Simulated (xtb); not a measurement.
The xtb input:
```
$ xtb mol.xyz --gfn 0 --uhf 1 --json

# file mol.xyz
6

C      0.01666932    -0.11091760     0.82667082
C      0.00408853    -0.69905031    -0.53382474
C     -0.02162935     0.58225352    -0.59208061
H      0.93754951    -0.07354811     1.39599007
H     -0.88439594    -0.10866141     1.42801722
H     -0.04792456     1.54849588    -1.02860011
```

Give the partial charges in atom order at the level GFN0-xTB run with xtb.

C1 -0.07, C2 -0.10, C3 -0.11, H4 0.09, H5 0.09, H6 0.11

What total energy does GFN0-xTB give?

-7.821915 Ha
